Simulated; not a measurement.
Ts, configuration [Rn] 5f14 6d10 7s2 7p5 (a chosen configuration; the ground configuration is not known). Method: non-relativistic Kohn-Sham, SCAN, spin-polarised, spherical densities, point nucleus; open shells are filled with parallel spins first (spin-orbit coupling, left out, can overturn this in heavy ions); meta-GGA in the generalised Kohn-Sham scheme; relativity is left out, which matters for an element this heavy; computed with a radial shooting solver on a logarithmic mesh with Libxc functionals.

X-ray form factor f0, the Fourier transform of the density (f0(0) = 117):

sin(theta)/lambda (1/angstrom),f0 (electrons)
0.05,115.120
0.1,110.411
0.15,104.628
0.2,98.904
0.25,93.552
0.3,88.529
0.4,79.275
0.5,71.191
0.6,64.390
0.8,53.791
1,45.666
1.25,38.019
1.5,32.644
2,25.059

Run time: the calculation behind this took 0.53 s (wall time) on one thread (processor not recorded).
